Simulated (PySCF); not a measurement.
**Telling isomers of C$_{6}$H$_{10}$O apart by NMR**

PySCF calculation with GFN2-xTB geometry and NMR shieldings at PBE0/pcSseg-1/GIAO; one conformer, non-relativistic, no solvent, fast rotation and ring inversion assumed for equivalent nuclei.

References, each an isolated molecule treated in the same way: $^{1}$H (σref 31.72), $^{13}$C (σref 186.93) vs TMS. Where no couplings were computed, multiplicities follow the n + 1 count of equivalent neighbours, and m marks all less simple cases (inequivalent or close neighbours, rings, F or P nearby). Shifts are as computed. Against solution values, carbons near 30 ppm lie about +3 ppm off and those near 130 ppm about +5 ppm. Of 1211 compounds with measured shifts, 218 miss one by over three times the rms of a fit or turn the order of signals round; such compounds aren't used in these exercises.

(1) Tabulate the signals of `CCC1CC(=O)C1`, `C=C(C)[C@@H]1CCO1` and their relative energies.

(2) What is the quickest way to tell CCC1CC(=O)C1 from C=C(C)[C@@H]1CCO1?

Answers

(1) 
```json
{"SMILES": "CCC1CC(=O)C1", "carbon types": "1×C 1×CH 3×CH2 1×CH3", "δC": "212.4, 53.7, 34.6, 26.8, 15.4", "δH": "3.16 (m, 2H), 2.60 (m, 2H), 1.98 (m, 1H), 1.52 (m, 2H), 1.05 (t, 3H)", "E rel. (kcal/mol)": "0.0"}
{"SMILES": "C=C(C)[C@@H]1CCO1", "carbon types": "1×C 1×CH 3×CH2 1×CH3", "δC": "155.5, 114.6, 85.4, 69.2, 30.5, 19.5", "δH": "5.73 (br s, 1H), 5.34 (br s, 1H), 5.11 (m, 1H), 4.86 (m, 1H), 4.67 (m, 1H), 2.78 (m, 1H), 2.12 (m, 1H), 1.67 (s, 3H)", "E rel. (kcal/mol)": "23.9"}
```

Energies are electronic energies at PBE0/pcSseg-1 on these geometries, without zero-point or thermal terms, each for the one conformer computed, which needn't be the lowest.

(2) Count the carbon signals: 5 against 6. The first has an sp3 CH in a ring at 26.8 ppm, the second a terminal =CH2 carbon at 114.6 ppm. Their most deshielded carbons lie at 212.4 and 155.5 ppm. In the proton spectra the most deshielded non-exchanging signals are 3.16 (m, 2H) and 5.73 (br s, 1H).

Timing: of two timed runs behind this (PBE0/pcSseg-1 NMR shielding; inputs of 17 atoms), the shorter took 16 s of wall time and the longer 18 s, on one thread of Intel Xeon 6975P-C (where recorded). Some hosts were shared with other jobs, which can slow a run.
